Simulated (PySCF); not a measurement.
Input for PySCF:
```python
from pyscf import gto, scf

mol = gto.M(
    atom='''
Cl    2.63679320   -0.46302174   -0.06788196
B     1.04427191   -0.18337448   -0.02688388
B    -0.47569971    0.08353302    0.01224648
Cl   -1.14172032    1.72503999    0.05955151
Cl   -1.66230000   -1.23265312    0.01263556
''',
    basis='3-21g',
    spin=1,
    verbose=4,
)

mf = scf.UHF(mol)
mf.kernel()
```

What does this run give for the HOMO energy, number of basis functions, Mulliken (on the basis functions themselves) charges in atom order?


```json
{
 "HOMO energy": "-9.03 eV",
 "number_of_basis_functions": "57",
 "Mulliken (on the basis functions themselves) charges in atom order": "Cl1 -0.17, B2 0.42, B3 0.12, Cl4 -0.18, Cl5 -0.18"
}
```

These values belong to the state on which the SCF converged, which isn't shown to be the lowest.
